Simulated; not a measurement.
Si4C5. Charge 0, multiplicity 1. Geometry PBE0-D4/def2-SVP, basis def2-TZVP.

```xyz
9

Si   -1.9768   -0.4846   -1.6930
Si    0.5680   -0.8019   -2.3598
Si   -2.4140    0.3304    0.7788
Si    2.2917    0.5797    1.9626
C     0.6285    0.7464    1.2062
C     0.7173   -0.7790   -0.5564
C    -0.6688    0.7850    0.5991
C    -0.5774   -0.1492   -0.4937
C     1.4315   -0.2268    0.5562
```

| run | HOMO (eV) | LUMO (eV) |
| --- | --- | --- |
| A | -4.91 | -4.24 |
| B | -5.33 | -3.87 |
| C | -7.54 | -1.51 |
| D | -5.70 | -3.50 |
| E | -5.05 | -4.22 |

HSE06 is defined as in plane-wave codes, on full-range PBE exchange. The structure comes from a short search, and lower isomers may exist.

**Question.** The runs used HSE06, PBE, PBE0, r2SCAN, ωB97X-V. Estimate which is which.

**Answer.** A PBE (0 % exact exchange); B HSE06 (range-separated); C ωB97X-V (range-separated); D PBE0 (25 % exact exchange); E r2SCAN (0 % exact exchange). Exact exchange lowers occupied and raises empty levels; among semilocal functionals meta-GGAs tend to open the gap a little, and such runs are hard to tell apart. The gap grows from 0.67 eV (PBE) to 6.02 eV (ωB97X-V). The restricted singlet is unstable towards broken spin symmetry in Hartree–Fock (as tested in another run); at HSE06-D4/def2-TZVP, ωB97X-V/def2-TZVP, PBE0-D4/def2-TZVP, r2SCAN-D4/def2-TZVP this wasn't settled.

Run times: 5 timed runs behind this (inputs of 9 atoms) took 3.3 to 19 s of wall time each (median 8 s), on 4 threads of Intel Xeon Platinum 8488C. For example: PBE0-D4/def2-TZVP single point, 6.5 s; r2SCAN-D4/def2-TZVP single point, 8 s; wB97X-V/def2-TZVP single point, 19 s. Each time covers all that its run computed. The hosts were shared, and the program was a development build.
